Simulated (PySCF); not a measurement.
Al(Cl)2(OH)(NH3) (AlCl2H4NO), SMILES N.[Cl][Al]([Cl])[OH] (of its parts, which are bonded in the computed structure), neutral, multiplicity 1. Atoms are numbered in the order given.

```xyz
9

Al    -0.2222    -0.2169     0.0000
Cl     0.0271     0.9082    -1.7959
Cl     0.0271     0.9082     1.7959
O     -1.3360    -1.5236     0.0000
H     -2.2918    -1.4330     0.0000
N      1.4109    -1.3760     0.0000
H      1.0876    -2.3480     0.0000
H      1.9910    -1.2280     0.8294
H      1.9910    -1.2280    -0.8294
```
Charge 0, spin multiplicity 1.

The structure is a stationary point at r2SCAN-D4/def2-SVP. The structure was generated by enumeration; whether it is a known compound was not checked. One conformer was computed; it need not be the lowest.

Two levels are set side by side: PBE/pcSseg-1 (PySCF) and PBE0/pcSseg-1 (PySCF). GIAO shifts against H2O (¹⁷O), HCl (³⁵Cl), NH3 (¹⁵N), TMS (¹H) at the same level; non-relativistic, no solvent, atoms listed together averaged. Without spin–orbit terms, shifts of atoms bonded to Cl or Br come out too high at both levels. Differences are taken from unrounded values.

```json
[
 {"quantity": "δ(³⁵Cl) of Cl2, Cl3 (ppm)", "PBE0": "-22.3", "PBE": "-7.9", "PBE minus PBE0": "14.3"},
 {"quantity": "δ(¹⁷O) of O4 (ppm)", "PBE0": "41.8", "PBE": "51.1", "PBE minus PBE0": "9.3"},
 {"quantity": "δ(¹H) of H5 (ppm)", "PBE0": "1.68", "PBE": "1.66", "PBE minus PBE0": "-0.02"},
 {"quantity": "δ(¹⁵N) of N6 (ppm)", "PBE0": "42.3", "PBE": "47.1", "PBE minus PBE0": "4.8"}
]
```

Rough cost on one machine, each run with all the roots and properties that it gave: PBE0 against PBE within a factor of 2.
